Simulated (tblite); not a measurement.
Species: C4H10GeO2Si2.
Bonds: C1–C2, C2–C3 (double), C3–C4, C4–O5 (double), C4–O6, C3–Ge7, Ge7–Si8, Si8–Si9, C2–Si9. Hydrogens: H10, H11, H12 on C1; H13 on O6; H14, H15 on Ge7; H16, H17 on Si8; H18, H19 on Si9.

Computed with GFN2-xTB (tblite), gas phase: L-BFGS steps from a force-field or distance-geometry start until the largest atomic force falls under 0.01 eV/Å.

The end geometry, which sets the zero of energy:
```
atom  x, y, z in Å
C1      1.1857    2.0424   -0.0235
C2      0.2189    0.9060   -0.0963
C3      0.5584   -0.3603    0.2161
C4      1.9007   -0.7259    0.6527
O5      2.8708   -0.0215    0.8020
O6      1.9605   -2.0566    0.8984
Ge7    -0.6910   -1.8889    0.1321
Si8    -2.5993   -0.7319   -0.5955
Si9    -1.5541    1.3363   -0.6614
H10     2.0425    1.8533   -0.6695
H11     1.5818    2.1387    0.9870
H12     0.7170    2.9799   -0.3154
H13     2.8503   -2.3050    1.1893
H14    -0.0790   -2.9347   -0.7663
H15    -0.7053   -2.5467    1.4894
H16    -3.7228   -0.8282    0.3406
H17    -3.1086   -1.2107   -1.8835
H18    -2.0282    2.3735    0.2680
H19    -1.4081    1.9895   -1.9715
```

Question: These geometries come from the run, each turned onto the end geometry. Order them by energy, lowest first.
A.
```
atom  x, y, z in Å
C1      1.1693    2.0601   -0.0306
C2      0.2658    0.8708   -0.0831
C3      0.6117   -0.3957    0.2337
C4      1.9823   -0.7856    0.6814
O5      2.8778    0.0204    0.7999
O6      2.1841   -2.1114    0.9661
Ge7    -0.7289   -1.8379    0.1091
Si8    -2.6071   -0.7016   -0.5990
Si9    -1.5214    1.2950   -0.6465
H10     2.0151    1.8933   -0.7062
H11     1.5409    2.1844    0.9892
H12     0.6688    2.9772   -0.3264
H13     3.0722   -2.3941    1.2740
H14    -0.2899   -2.8519   -0.9289
H15    -0.9661   -2.4286    1.4850
H16    -3.6452   -0.6970    0.4122
H17    -2.9940   -1.0979   -1.9373
H18    -2.1423    2.1982    0.2981
H19    -1.5030    1.8114   -1.9980
```
B.
```
atom  x, y, z in Å
C1      1.1808    2.0378   -0.0240
C2      0.2176    0.8968   -0.0954
C3      0.5601   -0.3691    0.2167
C4      1.9070   -0.7227    0.6545
O5      2.8698   -0.0072    0.8000
O6      1.9792   -2.0524    0.9025
Ge7    -0.6997   -1.8964    0.1301
Si8    -2.6080   -0.7255   -0.5991
Si9    -1.5537    1.3346   -0.6617
H10     2.0370    1.8521   -0.6731
H11     1.5751    2.1377    0.9877
H12     0.7057    2.9724   -0.3174
H13     2.8714   -2.2923    1.1939
H14    -0.0856   -2.9461   -0.7667
H15    -0.7124   -2.5561    1.4895
H16    -3.7331   -0.8192    0.3364
H17    -3.1206   -1.2010   -1.8878
H18    -2.0103    2.3742    0.2752
H19    -1.3901    1.9914   -1.9689
```
C.
```
atom  x, y, z in Å
C1      1.1731    2.0427   -0.0283
C2      0.2725    0.8458   -0.0719
C3      0.6365   -0.4257    0.2421
C4      1.9885   -0.7576    0.6840
O5      2.9230    0.0046    0.8140
O6      2.0938   -2.0790    0.9358
Ge7    -0.7302   -1.8758    0.1161
Si8    -2.6091   -0.7235   -0.5968
Si9    -1.5178    1.2942   -0.6450
H10     2.0281    1.8995   -0.6757
H11     1.5681    2.1792    0.9704
H12     0.6597    2.9594   -0.3275
H13     2.9924   -2.2892    1.2315
H14    -0.2577   -2.8754   -0.8739
H15    -0.9111   -2.4664    1.4656
H16    -3.6851   -0.7189    0.3974
H17    -3.0398   -1.1185   -1.9412
H18    -2.1204    2.2536    0.3111
H19    -1.4744    1.8603   -2.0151
```
D.
```
atom  x, y, z in Å
C1      1.1939    2.0491   -0.0229
C2      0.2364    0.9057   -0.0936
C3      0.5788   -0.3616    0.2198
C4      1.9188   -0.7266    0.6591
O5      2.8842   -0.0093    0.8051
O6      2.0050   -2.0519    0.9096
Ge7    -0.6944   -1.8932    0.1307
Si8    -2.6088   -0.7324   -0.5985
Si9    -1.5515    1.3157   -0.6570
H10     2.0463    1.8673   -0.6731
H11     1.5836    2.1524    0.9874
H12     0.6763    2.9547   -0.3219
H13     2.9084   -2.2542    1.1983
H14    -0.1419   -2.9660   -0.7691
H15    -0.7627   -2.5768    1.4692
H16    -3.7404   -0.7900    0.3228
H17    -3.1344   -1.1696   -1.8909
H18    -2.0141    2.3395    0.2816
H19    -1.3931    1.9564   -1.9641
```
E.
```
atom  x, y, z in Å
C1      1.1854    2.0292   -0.0213
C2      0.2371    0.8823   -0.0892
C3      0.5936   -0.3738    0.2260
C4      1.9473   -0.7199    0.6617
O5      2.9296   -0.0350    0.8242
O6      2.0226   -2.0443    0.9139
Ge7    -0.7011   -1.8690    0.1238
Si8    -2.6130   -0.7219   -0.6016
Si9    -1.5348    1.3053   -0.6511
H10     2.0530    1.8864   -0.6685
H11     1.5932    2.1676    0.9816
H12     0.6538    2.9240   -0.3239
H13     2.9304   -2.2285    1.2008
H14    -0.1846   -2.9488   -0.8097
H15    -0.8193   -2.5508    1.4751
H16    -3.7264   -0.7633    0.3497
H17    -3.1057   -1.1506   -1.9120
H18    -2.0486    2.3026    0.2870
H19    -1.4224    1.9177   -1.9740
```

Answer: B (0.002 eV), D (0.026 eV), E (0.078 eV), C (0.245 eV), A (0.501 eV).

In the order of the answer:

```tsv
step	E above end (eV)	largest force (eV/Å)	rms force component (eV/Å)	rms distance from end (Å)	rms bond change (Å)	bond most changed (Å)
22	0.002	0.08	0.023	0.014	0.003	Ge7–Si8 +0.007
12	0.026	0.31	0.099	0.040	0.007	C3–Ge7 +0.018
9	0.078	0.43	0.117	0.066	0.007	Si8–Si9 -0.022
5	0.245	0.92	0.213	0.118	0.015	Ge7–Si8 -0.031
2	0.501	0.96	0.291	0.156	0.020	Si8–Si9 -0.045
```

What follows is the cost of the whole relaxation. On one thread of an Arm Neoverse N1, shared host, this took 0.7 s.
